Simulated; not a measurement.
The numbers below are computed, except where a source is named.
Q: These are the eigenvalues of the occupied orbitals of an atom or ion with whole-number occupations (hartree). Code: a radial shooting solver on a logarithmic mesh with Libxc functionals. Model: scalar-relativistic Kohn-Sham, SOGGA, spin-polarised, spherical densities, point nucleus.

| orbital | eigenvalue |
|---|---|
| 1s up | -5254.584 |
| 1s down | -5254.580 |
| 2s up | -1016.335 |
| 2s down | -1016.331 |
| 2p up | -814.9615 |
| 2p down | -814.9580 |
| 3s up | -264.1558 |
| 3s down | -264.1372 |
| 3p up | -209.3932 |
| 3p down | -209.3734 |
| 3d up | -168.3657 |
| 3d down | -168.3492 |
| 4s up | -71.36179 |
| 4s down | -71.34709 |
| 4p up | -53.56508 |
| 4p down | -53.55155 |
| 4d up | -37.93891 |
| 4d down | -37.92380 |
| 4f up | -22.13270 |
| 4f down | -22.11222 |
| 5s up | -17.40162 |
| 5s down | -17.34500 |
| 5p up | -11.70077 |
| 5p down | -11.63070 |
| 5d up | -6.34885 |
| 5d down | -6.26556 |
| 6s up | -3.46901 |
| 6p up | -2.09380 |
| 6p down | -2.00814 |
| 5f up | -1.46739 |
| 5f down | -1.37255 |
| 6d up | -0.94843 |

Which element is it, and in what charge state? The configuration may be excited. Open shells, if any, are filled with parallel spins first.

A: Z = 100, fermium, charge +3: Fm3+ in [Xe] 4f14 5d10 5f11 6s1 6p6 6d1. The list shows which subshells hold electrons but not how many an open one holds; the 1s level, -5254.6 hartree, gives Z - s = 102.5 by -(Z - s)^2/2, which with screening and relativity narrows Z to a few neighbours, and the depths of the outer levels then fix element, charge and occupations together.

Time and hardware: the calculation behind this took 0.52 s of wall time on one thread (processor not recorded).
